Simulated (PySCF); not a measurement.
Mo(THF)(CO)5, C9H8MoO6 (singlet state).
Bonds: Mo1–O2, Mo1–C15, Mo1–C17, Mo1–C19, Mo1–C21, Mo1–C23, O2–C3, O2–C6, C3–C4, C4–C5, C5–C6, C15–O16, C17–O18, C19–O20, C21–O22, C23–O24. Hydrogens: H7, H8 on C3; H9, H10 on C4; H11, H12 on C5; H13, H14 on C6.

Theory: TDDFT CAM-B3LYP/def2-SVPD, vertical, gas phase, core orbitals frozen in the response, def2 core potentials past Kr in PySCF 2.14.0, density-fitted response routines. Geometry: PBE0-D3(BJ)/def2-SVP; no solvent, vibrations or thermal averaging. Spin–orbit coupling is left out.

Computed states:

```json
{"state": "S1", "E (eV)": "3.02", "f": "0.021"}
{"state": "S2", "E (eV)": "3.15", "f": "0.017"}
{"state": "S3", "E (eV)": "3.17", "f": "0.0002"}
{"state": "S4", "E (eV)": "3.56", "f": "0.0000"}
{"state": "S5", "E (eV)": "3.64", "f": "0.0003"}
{"state": "S6", "E (eV)": "3.90", "f": "0.0010"}
{"state": "S7", "E (eV)": "3.93", "f": "0.0080"}
{"state": "S8", "E (eV)": "4.11", "f": "0.0004"}
{"state": "S9", "E (eV)": "4.21", "f": "0.0027"}
{"state": "S10", "E (eV)": "4.42", "f": "0.0000"}
```

Each state is given a Gaussian of 0.5 eV full width at half maximum, with ε(max) = 2.175×10⁸ f / Δν̃ (Δν̃ the width in cm⁻¹). The width is an assumption, not a result. The curve ends short of the highest state used, and states not computed would add to its high-energy end.

Question: Give the broadened spectrum and its maxima.

Answer: 
```json
{"λ (nm)": "324.5", "ε (L mol⁻¹ cm⁻¹)": "482"}
{"λ (nm)": "334.1", "ε (L mol⁻¹ cm⁻¹)": "350"}
{"λ (nm)": "343.7", "ε (L mol⁻¹ cm⁻¹)": "294"}
{"λ (nm)": "353.3", "ε (L mol⁻¹ cm⁻¹)": "396"}
{"λ (nm)": "362.9", "ε (L mol⁻¹ cm⁻¹)": "679"}
{"λ (nm)": "372.5", "ε (L mol⁻¹ cm⁻¹)": "1096"}
{"λ (nm)": "382.1", "ε (L mol⁻¹ cm⁻¹)": "1538"}
{"λ (nm)": "391.7", "ε (L mol⁻¹ cm⁻¹)": "1874"}
{"λ (nm)": "401.3", "ε (L mol⁻¹ cm⁻¹)": "2011"}
{"λ (nm)": "410.9", "ε (L mol⁻¹ cm⁻¹)": "1933"}
{"λ (nm)": "420.5", "ε (L mol⁻¹ cm⁻¹)": "1687"}
{"λ (nm)": "430.1", "ε (L mol⁻¹ cm⁻¹)": "1353"}
{"λ (nm)": "439.7", "ε (L mol⁻¹ cm⁻¹)": "1009"}
{"λ (nm)": "449.3", "ε (L mol⁻¹ cm⁻¹)": "706"}
{"λ (nm)": "458.9", "ε (L mol⁻¹ cm⁻¹)": "467"}
{"λ (nm)": "468.6", "ε (L mol⁻¹ cm⁻¹)": "293"}
{"λ (nm)": "478.2", "ε (L mol⁻¹ cm⁻¹)": "177"}
{"λ (nm)": "487.8", "ε (L mol⁻¹ cm⁻¹)": "103"}
{"λ (nm)": "497.4", "ε (L mol⁻¹ cm⁻¹)": "58"}
{"λ (nm)": "507.0", "ε (L mol⁻¹ cm⁻¹)": "32"}
{"λ (nm)": "516.6", "ε (L mol⁻¹ cm⁻¹)": "17"}
{"λ (nm)": "526.2", "ε (L mol⁻¹ cm⁻¹)": "9"}
{"λ (nm)": "535.8", "ε (L mol⁻¹ cm⁻¹)": "5"}
{"λ (nm)": "545.4", "ε (L mol⁻¹ cm⁻¹)": "2"}
```

Maxima: 402 nm (3.08 eV), ε about 2000, made up of S1 (55%) and S2 (44%) (ε in L mol⁻¹ cm⁻¹; maxima over ε = 5, shares over 10%). At its high-energy end, 3.82 eV, the curve is still rising (ε about 480, from S6 and S7).

Question: What would ε be at 3.08 eV, the highest of these maxima, with half the width (0.25 eV)?

Answer: About 3520 L mol⁻¹ cm⁻¹ against 2010, a factor of about 1.8; a lone state at its own centre would give exactly 2.

Question: Coming from long wavelengths, where does ε first pass 100 L mol⁻¹ cm⁻¹?

Answer: At about 488 nm (2.54 eV), 0.48 eV below S1.

Question: Does any computed singlet lie in the visible range?

Answer: 3 computed singlets (S1 to S3) lie in the visible range (380 to 750 nm), the largest f among them at 410 nm, f = 0.021; light of that wavelength is violet, and its complementary colour is yellow-green; a Tamm–Dancoff triplet lies at 488 nm, without intensity as long as spin–orbit coupling is left out.

The TDDFT CAM-B3LYP/def2-SVPD run behind this (24 atoms in its input) needed 2.8 min (wall time) on 2 threads of Intel Xeon 6975P-C, with a peak memory of 4.2 GiB. The host was shared with other jobs, which can slow a run.
